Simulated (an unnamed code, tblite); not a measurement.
Removing and adding an electron: `C[Si](C)(C)[Si](C)(C)[Si](C)(C)[Si](C)(C)[Si](C)(C)[Si](C)(C)C`. The state is a singlet with charge 0. Geometry: PBE-D4/def2-SVP. The unnamed code, gas phase; energy differences of separate SCF runs; the oxidised species was run as a doublet alone; the reduced species was run as a doublet alone.

Cartesian coordinates in Å:
```
C -4.103 0.495 3.894
Si -3.783 0.450 2.018
C -3.749 -1.363 1.448
C -5.202 1.357 1.137
Si -1.733 1.537 1.594
C -1.967 3.393 1.993
C -0.402 0.832 2.766
Si -1.077 1.352 -0.668
C -0.107 2.925 -1.160
C -2.637 1.276 -1.774
Si 0.245 -0.542 -1.167
C -0.608 -2.153 -0.601
C 0.370 -0.581 -3.077
Si 2.418 -0.517 -0.230
C 2.420 -1.431 1.448
C 3.093 1.250 0.027
Si 3.883 -1.707 -1.649
C 3.158 -3.426 -2.025
C 5.550 -1.931 -0.756
C 4.193 -0.774 -3.276
H -3.303 -0.035 4.451
H -5.070 0.008 4.145
H -4.142 1.539 4.269
H -4.711 -1.865 1.683
H -3.581 -1.441 0.354
H -2.940 -1.931 1.952
H -5.254 2.420 1.452
H -6.179 0.886 1.377
H -5.075 1.336 0.035
H -2.286 3.536 3.047
H -2.739 3.848 1.339
H -1.021 3.955 1.843
H -0.683 1.006 3.826
H 0.587 1.306 2.593
H -0.286 -0.261 2.619
H 0.230 2.870 -2.217
H -0.749 3.825 -1.053
H 0.789 3.068 -0.525
H -2.356 1.268 -2.848
H -3.234 0.364 -1.570
H -3.290 2.157 -1.601
H -0.745 -2.172 0.499
H -1.609 -2.265 -1.069
H 0.001 -3.037 -0.885
H 0.887 0.320 -3.466
H -0.642 -0.616 -3.533
H 0.930 -1.473 -3.426
H 2.031 -2.464 1.337
H 3.453 -1.498 1.848
H 1.797 -0.909 2.201
H 3.089 1.826 -0.920
H 4.137 1.219 0.404
H 2.481 1.807 0.768
H 2.973 -3.994 -1.090
H 2.195 -3.351 -2.570
H 3.856 -4.023 -2.650
H 5.427 -2.491 0.193
H 6.008 -0.950 -0.513
H 6.269 -2.493 -1.391
H 4.916 -1.327 -3.912
H 4.617 0.233 -3.081
H 3.259 -0.642 -3.857
```

The xTB rows come from tblite. Single mean-field runs in def2-TZVP are fitted with def2-universal-jkfit. HOMO above LUMO, or a gap near zero within one spin, warns that the state may not be the lowest or that an electron is smeared out.

```json
{"level": "GFN1-xTB", "−HOMO (eV)": "9.86", "vertical IE (eV)": "11.35", "−LUMO (eV)": "6.77", "vertical EA (eV)": "5.11", "HOMO–LUMO gap (eV)": "3.09", "IE − EA (eV)": "6.24", "remarks": "–"}
{"level": "GFN2-xTB", "−HOMO (eV)": "8.54", "vertical IE (eV)": "10.20", "−LUMO (eV)": "5.13", "vertical EA (eV)": "3.31", "HOMO–LUMO gap (eV)": "3.40", "IE − EA (eV)": "6.89", "remarks": "–"}
{"level": "PBE-D4/def2-TZVP", "−HOMO (eV)": "5.22", "vertical IE (eV)": "7.03", "−LUMO (eV)": "0.84", "vertical EA (eV)": "-0.61", "HOMO–LUMO gap (eV)": "4.39", "IE − EA (eV)": "7.64", "remarks": "HOMO above zero (-1 doublet), gap within one spin near zero (-1 doublet)"}
{"level": "PBE0-D4/def2-TZVP", "−HOMO (eV)": "6.21", "vertical IE (eV)": "7.41", "−LUMO (eV)": "0.08", "vertical EA (eV)": "-0.88", "HOMO–LUMO gap (eV)": "6.13", "IE − EA (eV)": "8.29", "remarks": "HOMO above zero (-1 doublet)"}
```

   A HOMO above zero means that the electron is unbound at that level or that self-interaction error raises the level; the energy of removing that electron tells which. Raw xTB energy differences between charge states are shifted by several eV; the methods need an empirical correction for them. Sets without diffuse functions give affinities that are too small. A negative affinity means that the extra electron isn't bound; its size then hangs on the basis.

Wall-clock times with 62 atoms in the input: PBE-D4/def2-TZVP single point in the unnamed code (3 runs), 9 to 20 s each on one NVIDIA H100 GPU, with 2 threads; PBE0-D4/def2-TZVP single point in the unnamed code (3 runs), 6 to 27 s each on one NVIDIA H100 GPU, with 2 threads. They ran on 2 threads of AMD EPYC 7R13, plus one NVIDIA H100 GPU. Each time covers all that its run computed. The hosts and some GPUs were shared, and the unnamed code was a development build.
